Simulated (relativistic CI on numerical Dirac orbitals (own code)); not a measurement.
Forbidden lines of Ts67+

Computed by Dirac-Coulomb-Breit CI, separate exchange-only KLI orbitals for each configuration, model QED (radiative potential, 1s self-energy scaled to tabulated hydrogen-like ionisation energies up to Z = 110 and extrapolated), unscaled Slater integrals (own radial code, finite nucleus).

Configuration list (outside the closed core [Ar] 3d10): 4s2 4p6 4d10 4f4, 4s2 4p6 4d9 4f5, 4s2 4p6 4d10 4f3 5s, 4s2 4p5 4d10 4f5, 4s2 4p6 4d10 4f2 5s2, 4s2 4p6 4d10 4f3 5p, 4s2 4p6 4d9 4f4 5s, 4s2 4p6 4d10 4f2 5s 5p, 4s 4p6 4d10 4f5, 4s2 4p6 4d9 4f3 5s2, 4s2 4p6 4d10 4f3 5d, 4s2 4p6 4d10 4f2 5s 5d, 4s2 4p6 4d10 4f2 5p2, 4s2 4p6 4d10 4f3 5f, 4s2 4p6 4d10 4f3 5g, 4s2 4p6 4d10 4f2 5p 5d, 4p6 4d10 4f6, 4s2 4p6 4d10 4f3 6s, 4s2 4p5 4d10 4f3 5s2, 4s2 4p6 4d10 4f3 6d. Levels of other configurations are missing.

```csv
λ vac (Å),Lower,Upper,Type,A (s⁻¹),log gf
146.14,4s2 4p6 4d10 4f4 3H_4 [1],4s2 4p6 4d10 4f4 3H_5 [20],M1,6.51e+04,-5.64
174.55,4s2 4p6 4d10 4f4 3H_4 [1],4s2 4p6 4d10 4f4 3F_4 [15],M1,7.86e+04,-5.49
181.39,4s2 4p6 4d10 4f4 5I_5 [4],4s2 4p6 4d10 4f4 3I_6 [34],M1,5.89e+04,-5.42
187.99,4s2 4p6 4d10 4f4 3H_4 [1],4s2 4p6 4d10 4f4 3I_5 [14],M1,1.15e+05,-5.17
197.57,4s2 4p6 4d10 4f4 5I_4 [5],4s2 4p6 4d10 4f4 3F_4 [33],M1,2.98e+05,-4.80
201.41,4s2 4p6 4d10 4f4 5I_5 [4],4s2 4p6 4d10 4f4 3H_4 [26],M1,5.81e+05,-4.50
201.64,4s2 4p6 4d10 4f4 5I_5 [4],4s2 4p6 4d10 4f4 5I_5 [25],M1,6.05e+05,-4.39
202.34,4s2 4p6 4d10 4f4 3K_6 [7],4s2 4p6 4d10 4f4 3H_5 [36],M1,4.42e+05,-4.53
203.48,4s2 4p6 4d10 4f4 3H_4 [1],4s2 4p6 4d10 4f4 3F_3 [12],M1,8.13e+04,-5.45
203.77,4s2 4p6 4d10 4f4 3K_6 [7],4s2 4p6 4d10 4f4 3I_6 [34],M1,5.38e+05,-4.36
209.38,4s2 4p6 4d10 4f4 5I_4 [5],4s2 4p6 4d10 4f4 3G_3 [28],M1,1.19e+05,-5.26
210.22,4s2 4p6 4d10 4f4 3H_4 [1],4s2 4p6 4d10 4f4 3G_3 [10],M1,6.07e+05,-4.55
212.16,4s2 4p6 4d10 4f4 5F_1 [6],4s2 4p6 4d10 4f4 3P_1 [30],M1,9.71e+05,-4.71
212.85,4s2 4p6 4d10 4f4 3G_3 [10],4s2 4p6 4d10 4f4 3F_4 [33],M1,3.86e+05,-4.63
214.11,4s2 4p6 4d10 4f4 3L_7 [8],4s2 4p6 4d10 4f4 3L_8 [32],M1,5.68e+05,-4.18
216.91,4s2 4p6 4d10 4f4 5I_4 [5],4s2 4p6 4d10 4f4 3H_4 [26],M1,2.12e+06,-3.87
217.18,4s2 4p6 4d10 4f4 5I_4 [5],4s2 4p6 4d10 4f4 5I_5 [25],M1,1.73e+06,-3.87
219.76,4s2 4p6 4d10 4f4 3M_8 [9],4s2 4p6 4d10 4f4 3M_9 [29],M1,1.23e+06,-3.77
220.24,4s2 4p6 4d10 4f4 3F_3 [12],4s2 4p6 4d10 4f4 3F_4 [33],M1,8.53e+05,-4.25
220.72,4s2 4p6 4d10 4f4 5F_1 [6],4s2 4p6 4d10 4f4 5F_2 [27],M1,1.71e+06,-4.20
221.43,4s2 4p6 4d10 4f4 5G_2 [11],4s2 4p6 4d10 4f4 5S_2 [31],M1,6.93e+05,-4.59
225.99,4s2 4p6 4d10 4f4 3F_2 [2],4s2 4p6 4d10 4f4 3P_2 [13],M1,3.23e+05,-4.91
226.62,4s2 4p6 4d10 4f4 3G_3 [10],4s2 4p6 4d10 4f4 3G_3 [28],M1,7.87e+05,-4.37
227.61,4s2 4p6 4d10 4f4 3H_4 [1],4s2 4p6 4d10 4f4 5I_4 [5],M1,1.59e+06,-3.95
228.89,4s2 4p6 4d10 4f4 5I_5 [4],4s2 4p6 4d10 4f4 5I_6 [22],M1,3.37e+06,-3.46
229.28,4s2 4p6 4d10 4f4 3G_3 [10],4s2 4p6 4d10 4f4 5F_2 [27],M1,5.36e+05,-4.68
229.48,4s2 4p6 4d10 4f4 5G_2 [11],4s2 4p6 4d10 4f4 3G_3 [28],M1,1.57e+06,-4.06
229.69,4s2 4p6 4d10 4f4 3K_6 [7],4s2 4p6 4d10 4f4 5I_5 [25],M1,9.77e+04,-5.07
234.35,4s2 4p6 4d10 4f4 3I_5 [14],4s2 4p6 4d10 4f4 3H_5 [36],M1,7.74e+05,-4.15
235.24,4s2 4p6 4d10 4f4 3F_2 [2],4s2 4p6 4d10 4f4 3F_3 [12],M1,2.02e+06,-3.93
235.47,4s2 4p6 4d10 4f4 3G_3 [10],4s2 4p6 4d10 4f4 3H_4 [26],M1,8.11e+05,-4.22
235.88,4s2 4p6 4d10 4f4 3P_2 [13],4s2 4p6 4d10 4f4 5S_2 [31],M1,1.54e+06,-4.19
236.27,4s2 4p6 4d10 4f4 3I_5 [14],4s2 4p6 4d10 4f4 3I_6 [34],M1,4.46e+05,-4.31
237.38,4s2 4p6 4d10 4f4 3P_2 [13],4s2 4p6 4d10 4f4 3P_1 [30],M1,9.73e+05,-4.61
237.87,4s2 4p6 4d10 4f4 3F_3 [12],4s2 4p6 4d10 4f4 5F_2 [27],M1,6.38e+05,-4.57
238.53,4s2 4p6 4d10 4f4 3L_7 [8],4s2 4p6 4d10 4f4 3M_8 [24],M1,5.76e+05,-4.08
240.50,4s2 4p6 4d10 4f4 3M_8 [9],4s2 4p6 4d10 4f4 3M_8 [24],M1,1.22e+06,-3.74
241.05,4s2 4p6 4d10 4f4 3F_2 [2],4s2 4p6 4d10 4f4 5G_2 [11],M1,9.11e+05,-4.40
242.74,4s2 4p6 4d10 4f4 3K_6 [7],4s2 4p6 4d10 4f4 5I_7 [23],M1,1.17e+06,-3.81
245.71,4s2 4p6 4d10 4f4 3L_7 [8],4s2 4p6 4d10 4f4 5I_7 [23],M1,7.81e+05,-3.97
247.60,4s2 4p6 4d10 4f4 3H_4 [1],4s2 4p6 4d10 4f4 5I_5 [4],M1,2.11e+06,-3.67
254.83,4s2 4p6 4d10 4f4 3F_2 [2],4s2 4p6 4d10 4f4 5F_1 [6],M1,1.06e+06,-4.51
255.69,4s2 4p6 4d10 4f4 3P_0 [3],4s2 4p6 4d10 4f4 5D_1 [16],M1,1.39e+06,-4.39
265.73,4s2 4p6 4d10 4f4 3K_6 [7],4s2 4p6 4d10 4f4 5I_6 [22],M1,3.16e+05,-4.36
271.83,4s2 4p6 4d10 4f4 3I_5 [14],4s2 4p6 4d10 4f4 5I_5 [25],M1,3.35e+05,-4.39
```

Terms are leading LS components. Brackets give the number of a level in order of energy, since labels repeat. The list gives strong lines, with weight on those to low levels, among the lowest 400 of 9864 levels, so that lines to higher ones, which can be the strongest, are missing. Levels whose partners in the same complex of configurations lie outside the list can be far off, and so can their lines. Rates are taken at the computed energies, electric ones in the length gauge.

At this charge energies of transitions that change n are usually good to better than 1 %, and those within a shell (Δn = 0) to a few per cent.

LS names give the leading component of a level, which can be under half, so a name can repeat, a term be missing and a line seem to break the LS rules.

Run time: the calculation behind this needed 13 s (wall time) on one thread (processor not recorded).
